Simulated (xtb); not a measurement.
xtb input (GFN1-xTB):

```bash
xtb mol.xyz --gfn 1 --opt tight --chrg 0 --uhf 1
```
mol.xyz:
```
2

S     -0.00000000    -0.00000000    -0.57933392
F      0.00000000     0.00000000     1.02992697
```

End of the output:

```
         :::::::::::::::::::::::::::::::::::::::::::::::::::::
         ::                     SUMMARY                     ::
         :::::::::::::::::::::::::::::::::::::::::::::::::::::
         :: total energy              -8.725644755484 Eh    ::
         :: gradient norm              0.000131612371 Eh/a0 ::
         :: HOMO-LUMO gap              3.927433744235 eV    ::
         ::.................................................::
         :: SCC energy                -8.728483509137 Eh    ::
         :: -> electrostatic           0.005946621267 Eh    ::
         :: repulsion energy           0.002995320484 Eh    ::
         :: dispersion energy         -0.000156566831 Eh    ::
         :: halogen bond corr.         0.000000000000 Eh    ::
         :: add. restraining           0.000000000000 Eh    ::
         :: total charge              -0.000000000000 e     ::
         :::::::::::::::::::::::::::::::::::::::::::::::::::::

           -------------------------------------------------
          |                Property Printout                |
           -------------------------------------------------

    * Orbital Energies and Occupations

         #    Occupation            Energy/Eh            Energy/eV
      -------------------------------------------------------------
         1        2.0000           -0.9409771             -25.6053
         2        2.0000           -0.8567210             -23.3126
         3        2.0000           -0.6075575             -16.5325
         4        2.0000           -0.5946817             -16.1821
         5        2.0000           -0.5946817             -16.1821
         6        1.5000           -0.4553389             -12.3904
         7        1.5000           -0.4553389             -12.3904 (HOMO)
         8                         -0.3110084              -8.4630 (LUMO)
         9                         -0.1034040              -2.8138
        10                         -0.1034040              -2.8138
        11                         -0.0737036              -2.0056
        12                         -0.0737036              -2.0056
        13                          0.1476726               4.0184
      -------------------------------------------------------------
                  HL-Gap            0.1443305 Eh            3.9274 eV
             Fermi-level           -0.4192563 Eh          -11.4085 eV

  Mulliken/CM5 charges         n(s)   n(p)   n(d)
     1S     0.14194  0.14858   1.972  3.793  0.092
     2F    -0.14194 -0.14858   1.860  5.282  0.000

Wiberg/Mayer (AO) data.
largest (>0.10) Wiberg bond orders for each atom

 ---------------------------------------------------------------------------
     #   Z sym  total        # sym  WBO       # sym  WBO       # sym  WBO
 ---------------------------------------------------------------------------
     1  16 S    1.133 --     2 F    1.133
     2   9 F    1.133 --     1 S    1.133
 ---------------------------------------------------------------------------

Topologies differ in total number of bonds
Writing topology from bond orders to xtbtopo.mol

 dipole moment from electron density (au)
     X       Y       Z
  -0.0000   0.0000  -0.4861  total (Debye):    1.235

           -------------------------------------------------
          |                Geometry Summary                 |
           -------------------------------------------------

      molecular mass/u    :       51.0631906
   center of mass at/Å    :        0.0000000       0.0000000       0.0173500
  moments of inertia/u·Å² :       -0.6118192E-62   0.3151416E+02   0.3151416E+02
rotational constants/cm⁻¹ :       -0.2755329E+64   0.5349224E+00   0.5349224E+00

optimized geometry written to: xtbopt.xyz

           -------------------------------------------------
          | TOTAL ENERGY               -8.725644755484 Eh   |
          | GRADIENT NORM               0.000131612371 Eh/α |
          | HOMO-LUMO GAP               3.927433744235 eV   |
           -------------------------------------------------

------------------------------------------------------------------------
Note: The following floating-point exceptions are signalling: IEEE_DENORMAL
normal termination of xtb
------------------------------------------------------------------------
 total:
 SCF:
 ANC optimizer:
```
